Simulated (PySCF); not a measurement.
Ga(H)(Cl)2(SH2) (Cl2GaH3S), SMILES S.[Cl][GaH][Cl] (of its parts, which are bonded in the computed structure), neutral, multiplicity 1.

Geometry: r2SCAN-D4/def2-SVP. The structure was generated by enumeration; whether it is a known compound was not checked.

The numbers are results of PBE/def2-TZVP in PySCF, not measurements.

The molecule is in vacuum.

```yaml
total_energy: -3244.56387 hartree
point_group: Cs
highest_occupied_level: -7.19 eV
lowest_empty_level: -1.87 eV
orbital_gap: 5.31 eV
dipole_moment: 3.67 D
quadrupole, principal values (traceless, Buckingham form, about the centre of nuclear charge): -6.47, -2.67, 9.13 D·Å
mean_static_polarisability: 74.9 bohr³ (11.10 Å³)
polarisability_principal_values: 66.9, 78.0, 80.0 bohr³
```
